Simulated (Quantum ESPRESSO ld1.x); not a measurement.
Md, configuration [Rn] 5f13 7s2. Calculated with ld1.x of Quantum ESPRESSO 7.5: Dirac Kohn-Sham, PBEsol, spin-unpolarised, spherical densities, point nucleus; open shells fill j = l - 1/2 first.

Unscreened Slater integrals over Kohn-Sham orbitals (eV). Large and small components are both included.

\begin{tabular}{lr}
integral & value \\ \hline
F0(7s1/2,7s1/2) & 6.5057 \\
F0(7s1/2,5f7/2) & 8.3401 \\
G3(7s1/2,5f7/2) & 0.41868 \\
F0(7s1/2,5f5/2) & 8.3662 \\
G3(7s1/2,5f5/2) & 0.37451 \\
F0(7s1/2,6p3/2) & 8.0776 \\
G1(7s1/2,6p3/2) & 0.99711 \\
F0(7s1/2,6p1/2) & 8.2268 \\
G1(7s1/2,6p1/2) & 0.43925 \\
F0(5f7/2,5f7/2) & 22.427 \\
F2(5f7/2,5f7/2) & 10.887 \\
F4(5f7/2,5f7/2) & 7.0523 \\
F6(5f7/2,5f7/2) & 5.1614 \\
F0(5f7/2,5f5/2) & 22.883 \\
F2(5f7/2,5f5/2) & 11.139 \\
F4(5f7/2,5f5/2) & 7.2254 \\
G2(5f7/2,5f5/2) & 11.118 \\
G4(5f7/2,5f5/2) & 7.2148 \\
G6(5f7/2,5f5/2) & 5.2845 \\
F0(5f7/2,6p3/2) & 16.838 \\
F2(5f7/2,6p3/2) & 6.9935 \\
G2(5f7/2,6p3/2) & 4.3969 \\
G4(5f7/2,6p3/2) & 3.2260 \\
F0(5f7/2,6p1/2) & 19.363 \\
G4(5f7/2,6p1/2) & 4.7238 \\
F0(5f5/2,5f5/2) & 23.362 \\
F2(5f5/2,5f5/2) & 11.416 \\
F4(5f5/2,5f5/2) & 7.4188 \\
F0(5f5/2,6p3/2) & 17.025 \\
F2(5f5/2,6p3/2) & 6.9213 \\
G2(5f5/2,6p3/2) & 4.1612 \\
G4(5f5/2,6p3/2) & 3.0836 \\
F0(5f5/2,6p1/2) & 19.642 \\
G2(5f5/2,6p1/2) & 6.3937 \\
F0(6p3/2,6p3/2) & 14.645 \\
F2(6p3/2,6p3/2) & 7.9314 \\
F0(6p3/2,6p1/2) & 15.946 \\
G2(6p3/2,6p1/2) & 7.8093 \\
F0(6p1/2,6p1/2) & 17.823 \\
\end{tabular}

Time and hardware: the calculation behind this took 2.8 s on one thread (processor not recorded).
